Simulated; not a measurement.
Results of a calculation; reference values are marked as such.
Problem. All-electron atom: Es V in [Rn] 5f9 (the NIST ground configuration). Code: a radial shooting solver on a logarithmic mesh with Libxc functionals. Model: Dirac Kohn-Sham, B86b exchange with PBE correlation, spin-unpolarised, spherical densities, point nucleus; open shells fill j = l - 1/2 first. Some entries of the table are withheld. Estimate them.

orbital,occ.,eigenvalue (eV),r(max) (bohr)
1s1/2,2,-139029.0,(1)
2s1/2,2,-26752.10,0.04315
2p1/2,2,-25840.94,0.03012
2p3/2,4,-20282.54,0.04002
3s1/2,2,-6941.359,0.1224
3p1/2,2,-6530.222,0.1128
3p3/2,4,-5224.701,0.1323
3d3/2,4,(2),(3)
3d5/2,6,(4),(5)
4s1/2,2,-1876.071,0.2716
4p1/2,2,-1687.478,0.2670
4p3/2,4,-1334.679,0.3039
4d3/2,4,-1042.794,0.2906
4d5/2,6,-979.9379,0.3008
4f5/2,6,-595.4368,0.2516
4f7/2,8,-578.0909,0.2559
5s1/2,2,-465.2994,(6)
5p1/2,2,(7),0.5658
5p3/2,4,(8),0.6393
5d3/2,4,-186.2379,0.6777
5d5/2,6,-172.7412,0.7006
6s1/2,2,-102.0689,1.153
6p1/2,2,-78.4042,1.243
6p3/2,4,-62.6397,1.436
5f5/2,6,-50.7529,0.8286
5f7/2,3,-48.7395,0.8447

Solution. 
(1) 1s1/2 r(max) (bohr): 0.007032
(2) 3d3/2 eigenvalue (eV): -4599.318
(3) 3d3/2 r(max) (bohr): 0.1012
(4) 3d5/2 eigenvalue (eV): -4347.061
(5) 3d5/2 r(max) (bohr): 0.1062
(6) 5s1/2 r(max) (bohr): 0.5537
(7) 5p1/2 eigenvalue (eV): -388.2945
(8) 5p3/2 eigenvalue (eV): -297.6500

The run behind this took 0.29 s of wall time on one thread (processor not recorded).
